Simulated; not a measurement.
Correlation energies from several functionals, in hartree. Species: Rn [Rn]; H 1s1. Calculated with a radial shooting solver on a logarithmic mesh with Libxc functionals: non-relativistic Kohn-Sham, r2SCAN, spin-polarised, spherical densities, point nucleus; meta-GGA in the generalised Kohn-Sham scheme. Every spin shell is full or empty, so the densities are truly spherical. Functionals are evaluated on that one density, not self-consistently.

functional,Rn,H
PW92,-8.9915,-0.022090
VWN5,-9.0270,-0.022049
PZ,-9.0019,-0.022232
Wigner,-4.6461,0
Chachiyo,-8.8947,-0.022113
PBE,-5.3257,-0.0058248
PBEsol,-5.9537,-0.0077917
P86,-5.9846,-0.0024891
TPSS,-5.3234,0
revTPSS,-5.3689,0
r2SCAN,-5.3618,0
B95,-6.6058,0
Tao-Mo,-5.2061,0

Of two timed runs behind this, the shorter needed 0.08 s of wall time and the longer 0.35 s, on one thread (processor not recorded).
